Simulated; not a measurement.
The structure below was handed to an optimiser as a first guess. Pb3S3, start arrangement: planar triangle, atoms in the order Pb-S-Pb-S-Pb-S.

```xyz
6

Pb    -2.4772    -1.4327     0.0000
S      0.0000    -1.4327     0.0000
Pb     2.4772    -1.4327     0.0000
S      1.2386     0.7225     0.0000
Pb     0.0000     2.8529     0.0000
S     -1.2386     0.7225     0.0000
```
Charge 0, spin multiplicity 1.

Task: Describe the outcome of relaxing it with PBE0-D3(BJ)/def2-TZVP with def2 ECPs, restricted.

Result: After 8 energy evaluations the energy has fallen by 142.7 kcal/mol and the atoms rearrange to a network that is planar, 6 bonds (3 Pb with 2 neighbours, 3 S with 2 neighbours). Against the start: No longer counted as bonds: S2–S4 (2.49 → 4.17 Å), S2–S6 (2.49 → 4.17 Å), S4–S6 (2.48 → 4.17 Å). The end point (D3h): not proven a minimum (small imaginary modes left: 29i, 28i cm⁻¹).

Final geometry:
Bond lengths (Å): Pb1–S2 2.515, Pb1–S6 2.515, S2–Pb3 2.515, Pb3–S4 2.515, S4–Pb5 2.515, Pb5–S6 2.515; angles (°): S2–Pb1–S6 112.0, Pb1–S2–Pb3 128.0, S2–Pb3–S4 112.0, Pb3–S4–Pb5 128.0, S4–Pb5–S6 112.0, Pb1–S6–Pb5 128.0.

Another start of this set ends 20.0 kcal/mol lower at this level (three-dimensional, 8 bonds (1 Pb with 2 neighbours, 2 Pb with 3 neighbours, 1 S with 2 neighbours, 2 S with 3 neighbours); C2v). Spin–orbit coupling is left out, which matters for heavy atoms. The multiplicity was held at 1; other spin states were not compared, and one may lie lower. Bonds are judged by distance (1.2 times the sum of covalent radii, 1.32 for bridging hydrogen, 1.5 where pieces are held stiffly; atoms across a flat four-ring of two O, N, S or halogen bridges, and doubly bridged s-block atoms, are not joined).
